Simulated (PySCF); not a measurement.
Identify the unknown among the candidates.

All candidates are C8H14.

| technique | computed result |
| --- | --- |
| Rotational structure | rotational constants A, B, C: 3.550, 1.766, 1.437 GHz [GFN2-xTB] |
| 13C NMR | chemical shifts (computed TMS as zero) by class: 39.6 (2 C), 30.5 (1 C), 29.8 (2 C), 21.2 (1 C), 14.6 (2 C) ppm [GIAO PBE0/pcSseg-1] |
| 1H NMR | chemical shifts (computed TMS as zero) by class: 1.58 (4 H), 1.52 (2 H), 1.28 (4 H), 0.23 (4 H) ppm [GIAO PBE0/pcSseg-1] |
| Dipole | 0.20 D [PBE0/pcSseg-1] |

Gas-phase values; electronic properties from PySCF, density fitting. Levels stand in brackets. Geometry: GFN2-xTB, one conformer, isolated molecule. NMR classes are plain means over equivalent atoms (diastereotopic ones count apart unless rotation or inversion swaps them), as if these changed places fast.

Task: Which candidate is it?
A. `C1CCC2(CC1)CC2`
B. `C=CC1CCCCC1`
C. `C=C1CCC[C@H](C)C1`
D. `CCC=C1CC(C)C1`
E. `CC1=C[C@@H](C)CCC1`

Result: A. It is `C1CCC2(CC1)CC2`. Numbering: `[CH2:1]1[CH2:2][CH2:3][C:4]2([CH2:5][CH2:6]1)[CH2:7][CH2:8]2`. Its formula, C8H14, gives 2 degrees of unsaturation: 2 rings and 0 π bonds in the structure found. 8 carbons fall into 5 classes; from least to most shielded: ring CH2 carbon [C3/C5] (39.6 ppm, 2 C), ring CH2 carbon [C1] (30.5 ppm), ring CH2 carbon [C2/C6] (29.8 ppm, 2 C), sp3 carbon at a ring junction [C4] (21.2 ppm), three-membered-ring carbon [C7/C8] (14.6 ppm, 2 C). Hydrogen classes from least to most shielded: 4 H on 2 ring CH2 carbons, C2/C6 (1.58 ppm), 2 H on a ring CH2 carbon, C1 (1.52 ppm, a mean of values up to 0.6 ppm apart in this geometry), 4 H on 2 ring CH2 carbons, C3/C5 (1.28 ppm, a mean of values up to 1.0 ppm apart in this geometry), 4 H on 2 three-membered-ring carbons, C7/C8 (0.23 ppm). The optimised geometry has point group Cs and is an asymmetric top.

The others, at the same levels:
- `C=CC1CCCCC1` fails: it has 6 carbon classes against 5; its computed 13C shifts are 155.1 (1 C), 118.2 (1 C), 49.7 (1 C), 37.4 (2 C), 30.2 (1 C), 30.0 (2 C) ppm, 1H shifts are 5.96 (1 H), 5.33 (1 H), 5.13 (1 H), 1.82 (2 H), 1.73 (1 H), 1.72 (1 H), 1.72 (2 H), 1.27 (2 H), 1.13 (1 H), 1.03 (2 H) ppm and rotational constant A is 4.115 GHz (against 3.550 GHz).
- `CCC=C1CC(C)C1` fails: it has 8 carbon classes against 5; its computed 13C shifts are 140.9 (1 C), 134.9 (1 C), 38.1 (1 C), 36.0 (1 C), 26.8 (1 C), 25.1 (1 C), 24.8 (1 C), 16.9 (1 C) ppm, 1H shifts are 5.55 (1 H), 2.97 (1 H), 2.95 (1 H), 2.29 (1 H), 2.22 (1 H), 2.19 (1 H), 1.99 (2 H), 1.14 (3 H), 0.98 (3 H) ppm and rotational constant A is 5.920 GHz (against 3.550 GHz).
- `C=C1CCC[C@H](C)C1` fails: it has 8 carbon classes against 5; its computed 13C shifts are 158.5 (1 C), 112.8 (1 C), 48.2 (1 C), 39.8 (1 C), 39.6 (1 C), 38.9 (1 C), 32.7 (1 C), 25.3 (1 C) ppm, 1H shifts are 4.96 (1 H), 4.96 (1 H), 2.29 (1 H), 2.24 (1 H), 1.98 (1 H), 1.88 (1 H), 1.74 (1 H), 1.65 (1 H), 1.36 (1 H), 1.28 (1 H), 1.01 (3 H), 0.93 (1 H) ppm and rotational constant A is 3.077 GHz (against 3.550 GHz).
- `CC1=C[C@@H](C)CCC1` fails: it has 8 carbon classes against 5; its computed 13C shifts are 141.4 (1 C), 135.4 (1 C), 35.6 (1 C), 35.3 (1 C), 33.8 (1 C), 27.5 (1 C), 26.9 (1 C), 24.5 (1 C) ppm, 1H shifts are 5.56 (1 H), 2.20 (1 H), 1.99 (1 H), 1.82 (1 H), 1.81 (1 H), 1.78 (3 H), 1.77 (1 H), 1.51 (1 H), 1.00 (3 H), 0.89 (1 H) ppm and rotational constant A is 3.005 GHz (against 3.550 GHz).

Each candidate is one conformer, not necessarily the lowest. The conformers computed, where there is a choice (atom-mapped SMILES and torsion angles):
- `[CH3:1][CH2:2][CH:3]=[C:4]1[CH2:5][CH:6]([CH3:7])[CH2:8]1`: C1–C2–C3–C4 -119°

The conformers of `C1CCC2(CC1)CC2`, `C=CC1CCCCC1`, `C=C1CCC[C@H](C)C1` and `CC1=C[C@@H](C)CCC1` aren't listed.

Cost: 5 timed runs behind this (PBE0/pcSseg-1 NMR shielding; inputs of 22 atoms) took 33 to 78 s of wall time each (median 53 s), on one thread of Arm Neoverse N1 or Intel Xeon Platinum 8259CL (where recorded). Some hosts were shared, so the times are rough.
